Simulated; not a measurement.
Isolated molecules relaxed with PBE0-D4/def2-TZVP; ΔE leaves out vibrations. CCSD(T)/CBS is the MP2 limit (def2-TZVPP, def2-QZVPP) plus CCSD(T) − MP2 in def2-TZVPP, frozen cores. This one scheme is used for every species. Functionals use def2-TZVPP. B3LYP here is the variant with VWN-RPA as its local correlation; programs differ in this. For Ga outer-core shells are correlated without core-valence functions, which leaves a few kJ/mol of doubt a bond. Scalar relativity is left out up to krypton. One conformer a species, not always the lowest.

Consider the hydrogenolysis of a Ga–Si bond: `[CH3][Ga]([SiH3])[SH]` + H₂ → `[CH3][GaH][SH]` + SiH₄.

(1) Is it downhill or uphill in electronic energy at CCSD(T)/CBS, and by how much? (Estimate.)

(2) What do these levels give: B3LYP-D4, ωB97X-V, HF/def2-TZVPP, MP2/def2-TZVPP, CCSD/def2-TZVPP, SCS-MP2/def2-QZVPP? (An estimate is asked.)

Largest T1 diagnostic among the species: 0.013.

Results:

(1) Computed: Nearly level: ΔE = +2.3 kJ/mol.

(2) Computed: B3LYP-D4 1.8, ωB97X-V -4.3, HF/def2-TZVPP -31.3, MP2/def2-TZVPP 1.1, CCSD/def2-TZVPP -6.4, SCS-MP2/def2-QZVPP -5.2 kJ/mol.

In def2-TZVPP, CCSD(T) changes the Hartree–Fock value by +30.3 kJ/mol (the triples alone add +5.4 kJ/mol) and MP2 changes it by +32.4 kJ/mol. The D4 term adds +10.0 kJ/mol with B3LYP and +5.8 kJ/mol with PBE0; it sums over pairs of atoms, weighted by their polarisabilities, and B3LYP, whose exchange is more repulsive, gets the larger term. From PBE to PBE0 (25 % exact exchange), in def2-TZVPP and without D4, ΔE moves by −5.9 kJ/mol.

Wall-clock times of runs on species here (2 to 11 atoms): PBE0-D4/def2-TZVPP single point (4 runs), 0.05 to 3.9 s each; wB97X-V/def2-TZVPP single point (4 runs), 0.15 to 9.5 s each; PBE0-D4/def2-TZVP relaxation (4 runs), 0.15 to 46 s each; CCSD(T)/def2-TZVPP single point (4 runs), 0.1 s to 2.3 min each. They ran on 2 to 4 threads of Arm Neoverse V2 (where recorded). Some hosts were shared with other jobs. The program was a development build.
